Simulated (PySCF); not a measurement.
Intended: C4H7O2S (SMILES O=S1(=O)[CH]CCC1), doublet, at a GFN2-xTB geometry, M062X/STO-3G (PySCF).

PySCF was given this input:
```python
from pyscf import gto, scf, dft

mol = gto.M(
    atom='''
O     1.20582299    0.63703759    1.26442980
S     0.59731569    0.46377763   -0.02791048
O     1.21088856    1.14490167   -1.13828716
C    -1.12685342    0.81459164    0.03043694
C    -1.90007289   -0.42866224   -0.03021007
C    -0.94949266   -1.57801386    0.33886522
C     0.36671307   -1.31843240   -0.36146958
H    -1.52096062    1.79857927   -0.11345824
H    -2.76975271   -0.40009022    0.63480175
H    -2.29754025   -0.58865507   -1.04489655
H    -0.77775098   -1.56250060    1.41642599
H    -1.37833452   -2.54287852    0.06676269
H     0.31041096   -1.44378684   -1.43879776
H     1.20142010   -1.87352333    0.05085347
''',
    basis='sto-3g',
    verbose=4,
)

mf = dft.UKS(mol)
mf.xc = 'm062x'
mf.kernel()
```

Output, abridged:

```
Traceback (most recent call last):
  File "input.py", line 3, in <module>
  File "site-packages/pyscf/gto/mole.py", line 119, in M
  File "site-packages/pyscf/gto/mole.py", line 2604, in build
  File "site-packages/pyscf/gto/mole.py", line 2392, in nelec
RuntimeError: Electron number 63 and spin 0 are not consistent
Note mol.spin = 2S = Nalpha - Nbeta, not 2S+1
```

**Question.** Find the mistake and give the fix.

**Answer.** spin was left out for an open shell. The program stops before any SCF cycle: `RuntimeError: Electron number 63 and spin 0 are not consistent`. Mend: spin=1.
```diff
     basis='sto-3g',
+    spin=1,
 )
```
The mended run converges to -696.48104 Eh.
